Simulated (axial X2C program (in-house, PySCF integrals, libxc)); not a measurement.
Outer orbitals of DbN⁺ at 1.738 Å, HF

Calculated with an axial X2C code built on PySCF integrals. Spin-free means the one-electron spin-free X2C Hamiltonian; two-component (2c) means X2C with spin–orbit coupling and atomic mean-field two-electron Coulomb and Gaunt terms, so the difference of the two also holds small scalar two-electron terms. Basis: Db dyall-v3z [15s16p12d9f2g], N dyall-v3z [6s6p2d1f] (cores contracted in-house); Gaussian nuclei, density fitting, unrestricted open shells. Masses: Db 268 u (mass number), N 14.003 u.

The distance is close to the 2c PBE0 minimum; the highest filled and lowest empty levels are listed.

Spin-free orbitals, state M_S = 1/2, Λ = 0 (beyond evenly filled blocks: σα) (Löwdin shares):

```csv
symmetry,occupied,ε (eV),atomic character
σβ,yes,-32.97,"60% N s, 15% Db d, 10% Db p"
σα,yes,-29.63,"57% N s, 19% Db d, 9% Db s"
π-β,yes,-18.30,"67% N p, 23% Db d, 4% Db f"
π+β,yes,-18.30,"67% N p, 23% Db d, 4% Db f"
σβ,yes,-17.81,"70% N p, 16% Db d, 4% Db p"
σα,yes,-16.46,"55% N p, 28% Db d, 7% N s"
π+α,yes,-16.19,"65% Db d, 31% N p, 2% N d"
π-α,yes,-16.19,"65% Db d, 31% N p, 2% N d"
σα,yes,-15.96,"66% Db s, 16% Db d, 10% N p"
σβ,no,-6.99,"72% Db s, 17% Db d, 5% Db p"
δ+α,no,-5.97,99% Db d
δ-α,no,-5.97,99% Db d
π-α,no,-5.12,"77% Db p, 12% N p, 10% Db d"
π+α,no,-5.12,"77% Db p, 12% N p, 10% Db d"
```

Spinors with spin–orbit coupling (state Ω = 1/2):

| ω | occupied | ε (eV) | atomic character | λ mixture |
| --- | --- | --- | --- | --- |
| 1/2 | yes | -32.20 | 57% N s, 16% Db d, 12% Db p | 98% σ, 2% π |
| -1/2 | yes | -30.35 | 57% N s, 17% Db d, 11% Db p | 98% σ, 2% π |
| -1/2 | yes | -17.87 | 59% N p, 30% Db d, 4% Db p | 89% π, 11% σ |
| 1/2 | yes | -17.70 | 62% N p, 25% Db d, 5% N s | 94% σ, 6% π |
| 3/2 | yes | -17.60 | 60% N p, 32% Db d, 3% Db f | 100% π |
| -1/2 | yes | -16.84 | 63% N p, 18% Db d, 6% Db p | 89% σ, 11% π |
| 1/2 | yes | -16.65 | 42% N p, 38% Db d, 13% Db s | 77% π, 23% σ |
| -3/2 | yes | -16.02 | 63% Db d, 32% N p | 90% π, 10% δ |
| 1/2 | yes | -15.75 | 54% Db s, 27% Db d, 14% N p | 83% σ, 17% π |
| -1/2 | no | -7.29 | 68% Db s, 17% Db d, 9% Db p | 98% σ, 2% π |
| -3/2 | no | -6.15 | 90% Db d, 8% N p | 88% δ, 12% π |
| -1/2 | no | -5.77 | 65% Db p, 29% Db d, 5% N p | 86% π, 14% σ |
| 5/2 | no | -5.51 | 99% Db d | 100% δ |

How does the gap between the highest filled and lowest empty level change from the spin-free to the 2c table?

From 8.97 to 8.46 eV at HF, a change of -0.51 eV.

Mulliken charges and populations of the two-component result (they depend on the basis, above all on diffuse functions):

Db 1.32 e (s 12.99 p 30.11 d 32.51 f 28.06 g 0.01), N -0.32 e (s 3.83 p 3.42 d 0.06). ⟨Lz⟩ = -0.09 ħ and ⟨Sz⟩ = 0.59 ħ (0.31 and 0.28 on the two atoms), which add up to Ω.

The state is one determinant whose occupation by symmetry is held fixed; it was picked as the lowest of a PBE0 search that is not exhaustive. The determinant is spin-polarised beyond a pure state at some levels (its spin-free form has ⟨S²⟩ too high), which makes Re and μ there less reliable. Under one Hamiltonian the search converged a single determinant, so lower ones may well exist.

Time and hardware: 3 timed runs behind this (inputs of 2 atoms; 1 unconverged or failed) lasted 11 s to 2.4 min of wall time each, on one thread of Arm Neoverse N1. The hosts were shared, so the times are rough.
